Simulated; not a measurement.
The numbers below are computed, except where a source is named.
Q: The mean radii <r> (bohr) of the occupied orbitals of an atom or ion are listed with their occupations. Code: a radial shooting solver on a logarithmic mesh with Libxc functionals. Model: scalar-relativistic Kohn-Sham, PW91, spin-polarised, spherical densities, finite nucleus; Fermi nuclear charge, rms radius of each element as measured or else 0.836 A^(1/3) + 0.57 fm.

| orbital | occ. | <r> |
|---|---|---|
| 1s up | 1 | 0.01051 |
| 1s down | 1 | 0.01051 |
| 2s up | 1 | 0.04408 |
| 2s down | 1 | 0.04408 |
| 2p up | 3 | 0.04358 |
| 2p down | 3 | 0.04358 |
| 3s up | 1 | 0.1147 |
| 3s down | 1 | 0.1147 |
| 3p up | 3 | 0.1231 |
| 3p down | 3 | 0.1231 |
| 3d up | 5 | 0.1133 |
| 3d down | 5 | 0.1133 |
| 4s up | 1 | 0.2449 |
| 4s down | 1 | 0.2449 |
| 4p up | 3 | 0.2720 |
| 4p down | 3 | 0.2720 |
| 4d up | 5 | 0.2808 |
| 4d down | 5 | 0.2808 |
| 4f up | 7 | 0.2679 |
| 4f down | 7 | 0.2679 |
| 5s up | 1 | 0.4874 |
| 5s down | 1 | 0.4874 |
| 5p up | 3 | 0.5600 |
| 5p down | 3 | 0.5601 |
| 5d up | 5 | 0.6369 |
| 5d down | 5 | 0.6365 |
| 6s up | 1 | 1.027 |
| 6s down | 1 | 1.020 |
| 6p up | 3 | 1.294 |
| 6p down | 3 | 1.278 |
| 5f up | 7 | 0.8036 |
| 5f down | 7 | 0.7968 |
| 7s up | 1 | 2.469 |
| 6d up | 5 | 1.885 |
| 6f up | 1 | 7.722 |

Name the element and its charge. Open shells, if any, are filled with parallel spins first.

A: Z = 108, hassium, charge +1: Hs+ in [Rn] 5f14 6d5 7s1 6f1. The 1s radius gives Z: for a bare nucleus <r> = (2 gamma + 1)/(2Z) with gamma = sqrt(1 - (Z/c)^2), 0.01033 bohr for Z = 108, and screening makes it slightly larger (0.01051 here). The occupations add up to 107, and the charge is Z minus that.

Time and hardware: the run behind this took 0.44 s of wall time on one thread (processor not recorded).
